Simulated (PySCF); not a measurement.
# Ionisation energy of Bk⁷⁶⁺ by level of theory

Bk⁷⁶⁺ [Ar] 3d3 [3d3/2^3, M_J = 3/2] → Bk⁷⁷⁺ [Ar] 3d2 [3d3/2^2, M_J = 2], as a difference of total energies. Calculation: PySCF 2.14, in an even-tempered Gaussian basis (15 s from 30 bohr⁻², ratio 2.8; 13 p from 39 bohr⁻², ratio 2.8; 8 d from 39 bohr⁻², ratio 2.8; 3 f from 120 bohr⁻², ratio 3); the two-component X2C-1e Hamiltonian. Correlated levels: [Ne] frozen; the 72 highest virtual spinors dropped. "Screened" scales the spin-orbit matrix elements by Boettger's factors to mimic the two-electron term; Breit and QED terms are absent.

```csv
method,ionisation energy (eV)
GHF (spin-free),9941.7
GMP2 (spin-free),9941.5
GHF (screened spin-orbit),10080.5
GMP2 (screened spin-orbit),10081.3
```

Breit and QED terms and the two-electron picture change are absent.

The spin-free rows relax to the high-spin LS determinant and lack the spin-orbit shift.

The labels give the starting determinants; with spin-orbit coupling the two ends relaxed to ⟨J²⟩ = 3.75, ⟨L²⟩ = 7.54, ⟨S²⟩ = 2.18 and ⟨J²⟩ = 6.00, ⟨L²⟩ = 10.14, ⟨S²⟩ = 1.66.

For comparison: 10070 ± 110 eV (theoretical estimate listed by NIST; NIST Atomic Spectra Database, ionization energies).
